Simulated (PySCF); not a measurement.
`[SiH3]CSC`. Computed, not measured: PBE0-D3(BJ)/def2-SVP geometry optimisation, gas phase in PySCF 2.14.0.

```
atom  x, y, z in Å
C1     2.3866    0.2747    0.3527
S2     0.8703   -0.0881    1.2593
C3    -0.3333   -0.0274   -0.0852
Si4   -2.0776   -0.3984    0.5460
H5     2.3454    1.2693   -0.1171
H6     2.5877   -0.4883   -0.4148
H7     3.2082    0.2642    1.0829
H8    -0.0803   -0.7678   -0.8642
H9    -0.3361    0.9703   -0.5583
H10   -2.4834    0.6082    1.5710
H11   -2.1297   -1.7630    1.1491
H12   -3.0257   -0.3341   -0.6081
```

Question: Which two atoms are farthest apart?

Answer: H7···H12, 6.49 Å; the next longest distance is 5.72 Å.

Question: Work out the bond lengths C1–S2, C1–H5, C1–H7, S2–C3, C3–Si4, C3–H8, Si4–H10, Si4–H11 in bohr.

Answer: For C1–S2 the difference vector is (-1.5163, -0.3627, 0.9066) Å, of length 1.8035 Å. 1 bohr = 0.529177 Å. C1–S2 3.408; C1–H5 2.080; C1–H7 2.077; S2–C3 3.412; C3–Si4 3.575; C3–H8 2.086; Si4–H10 2.821; Si4–H11 2.821 bohr.

Question: How far are the heavy atoms from their best plane (unweighted least squares)?

Answer: 0.006 Å rms; none is more than 0.007 Å off.

Question: Where is the centre of mass (commonest isotopes), and what is the radius of gyration?

Answer: Mass 92.012 u; centre at (-0.061, -0.122, 0.652) Å; Rg = √(Σ m r²/M) = 1.795 Å. As Ia + Ib + Ic = 2 Σ m r², the three principal moments sum to 593.1 u·Å².

Question: How far apart are these pairs, which share no bond: C1···H8, S2···Si4, Si4···H5, Si4···H7, H6···H8, H6···H11?

Answer: C1···H8 2.942 Å (3 bonds apart); S2···Si4 3.049 Å (2 bonds apart); Si4···H5 4.773 Å (4 bonds apart); Si4···H7 5.354 Å (4 bonds apart); H6···H8 2.720 Å (4 bonds apart); H6···H11 5.131 Å (5 bonds apart).

Question: Write the matrix of distances between heavy atoms (Å, lower triangle).

Answer: 
```
C1    0.000
S2    1.804  0.000
C3    2.771  1.806  0.000
Si4   4.519  3.049  1.892  0.000
```

The point group is Cs within 0.08 Å; differences among equivalent distances and angles are scatter left by the optimiser. Stationary, but not proved a minimum. One conformer, not necessarily the lowest.

Run time: the PBE0-D3(BJ)/def2-SVP geometry optimisation behind this (12 atoms in its input) took 10 s of wall time on one thread of Arm Neoverse V1, with a peak memory of 0.54 GiB. The host was shared with other jobs.
